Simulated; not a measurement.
The numbers below are computed, except where a source is named.
All-electron atom: Lr XXX in [Xe] 4f14 5d6.

Code: a radial shooting solver on a logarithmic mesh with Libxc functionals. Model: non-relativistic Kohn-Sham, PBE, spin-polarised, spherical densities, point nucleus; open shells are filled with parallel spins first (spin-orbit coupling, left out, can overturn this in heavy ions); relativity is left out, which matters for an element this heavy.

Energy parts (eV):
| part | energy |
|---|---|
| total | -903926.06 |
| kinetic | 903799.42 |
| electron-nucleus | -2082727.34 |
| Hartree | 288339.52 |
| exchange-correlation | -13337.65 |

Orbitals (lengths in bohr, moments of r in powers of bohr):
| orbital | occ. | eigenvalue (eV) | <r> |
|---|---|---|---|
| 1s up | 1 | -127834.5 | 0.01467 |
| 1s down | 1 | -127834.4 | 0.01467 |
| 2s up | 1 | -23360.43 | 0.06114 |
| 2s down | 1 | -23358.67 | 0.06113 |
| 2p up | 3 | -22711.63 | 0.05148 |
| 2p down | 3 | -22710.26 | 0.05148 |
| 3s up | 1 | -6705.270 | 0.1507 |
| 3s down | 1 | -6704.467 | 0.1507 |
| 3p up | 3 | -6380.869 | 0.1425 |
| 3p down | 3 | -6380.111 | 0.1425 |
| 3d up | 5 | -5775.539 | 0.1229 |
| 3d down | 5 | -5774.379 | 0.1229 |
| 4s up | 1 | -2361.733 | 0.3136 |
| 4s down | 1 | -2360.633 | 0.3135 |
| 4p up | 3 | -2205.727 | 0.3110 |
| 4p down | 3 | -2204.515 | 0.3109 |
| 4d up | 5 | -1913.825 | 0.3028 |
| 4d down | 5 | -1912.326 | 0.3027 |
| 4f up | 7 | -1506.485 | 0.2815 |
| 4f down | 7 | -1504.990 | 0.2813 |
| 5s up | 1 | -1079.839 | 0.5927 |
| 5s down | 1 | -1073.023 | 0.5926 |
| 5p up | 3 | -1010.589 | 0.6031 |
| 5p down | 3 | -1003.780 | 0.6031 |
| 5d up | 5 | -884.4710 | 0.6240 |
| 5d down | 1 | -877.7349 | 0.6244 |

The highest occupied level is 5d down at -877.73 eV. The spin density at the nucleus is -5.408 e/bohr^3 (1s -0.437, 2s -1.502, 3s -1.920, 4s 0.236, 5s -1.785). Summed over all electrons, <r^2> = 9.435 bohr^2, which gives a Langevin (diamagnetic) susceptibility term of -7.47 x 10^-6 cm^3/mol.

Timing: the run behind this needed 0.2 s (wall time) on one thread (processor not recorded).
